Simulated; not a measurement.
Reactions of Cl₃H₃SSi₂, SMILES `Cl[SiH2]S[SiH](Cl)Cl`.

Gas-phase electronic energies from the program, PBE0-D4/def2-TZVP geometries. CCSD(T)/CBS is the MP2 limit (def2-TZVPP, def2-QZVPP) plus CCSD(T) − MP2 in def2-TZVPP, frozen cores. This one scheme is used for every species, atoms too. Functionals use def2-TZVPP. Open shells (•) are unrestricted, without spin–orbit coupling. Spin–orbit coupling would lower the free atoms: a little for Cl, S, Si. Bonds to Ge are less sure, by a few kJ/mol each and by 10 to 20 or more in all where they break to atoms, as the def2 sets lack core-valence functions. Scalar relativity is left out up to krypton. One conformer a species, not always the lowest.

```tsv
reaction	MP2/CBS(def2) (eV)	PBE-D4 (eV)	CCSD/CBS(def2) (eV)	PBE0-D4 (eV)
`Cl[SiH2]S[SiH](Cl)Cl` + `N[SiH3]` → `[SiH3]N[SiH](Cl)Cl` + `S[SiH2]Cl`	-0.09	-0.04	-0.19	-0.08
`Cl[SiH2]S[SiH](Cl)Cl` + H–F → `F[SiH](Cl)S[SiH2]Cl` + HCl	-0.34	-0.37	-0.46	-0.37
`Cl[SiH2]S[SiH](Cl)Cl` → `S[SiH](Cl)Cl` + `[SiH]Cl`	2.97	2.68	2.66	2.82
`Cl[SiH2]S[SiH](Cl)Cl` + `C=C` → `C=C[SiH2]S[SiH](Cl)Cl` + HCl	0.89	0.85	0.90	0.86
`Cl[SiH2]S[SiH](Cl)Cl` + GeH₄ → `Cl[SiH](Cl)[GeH3]` + `S[SiH2]Cl`	0.62	0.48	0.49	0.51
`Cl[SiH2]S[SiH](Cl)Cl` + `C[SiH](N)Cl` → `C[SiH](Cl)N[SiH2]Cl` + `S[SiH](Cl)Cl`	0.00	0.06	-0.08	0.03
`Cl[SiH2]S[SiH](Cl)Cl` + H₂ → `Cl[SiH2]S[SiH2]Cl` + HCl	0.90	0.81	0.73	0.78
`Cl[SiH2]S[SiH](Cl)Cl` + H₂O → `O[SiH](Cl)Cl` + `S[SiH2]Cl`	-0.37	-0.36	-0.50	-0.39
`Cl[SiH2]S[SiH](Cl)Cl` → 3 Cl• + 3 H• + S• + 2 Si•	30.46	29.68	29.03	29.47
`Cl[SiH2]S[SiH](Cl)Cl` + `S[SiH2]Cl` → `Cl[SiH2]S[SiH2]Cl` + `S[SiH](Cl)Cl`	-0.02	0.00	-0.02	-0.01
```

Question: Give the CCSD(T)/CBS values in the same order. (Best estimate.)

Answer: The calculation gave: -0.15, -0.42, 2.71, 0.88, 0.52, -0.05, 0.78, -0.44, 29.60, -0.02 eV.

Largest T1 diagnostic: 0.013, for `[SiH]Cl`.

Wall-clock times of runs on species here (2 to 13 atoms): PBE-D4/def2-TZVPP single point (19 runs), 0.1 to 7.5 s each on 2 to 4 threads, plus one NVIDIA H100 GPU for 4 of the runs; PBE0-D4/def2-TZVP vibrational analysis (13 runs), 0.15 s to 2.9 min each on 2 to 4 threads, plus one NVIDIA H100 GPU for one of the runs. They ran on various AMD EPYC, Arm Neoverse and Intel Xeon processors (where recorded). Some hosts and some GPUs were shared, and the program was a development build.
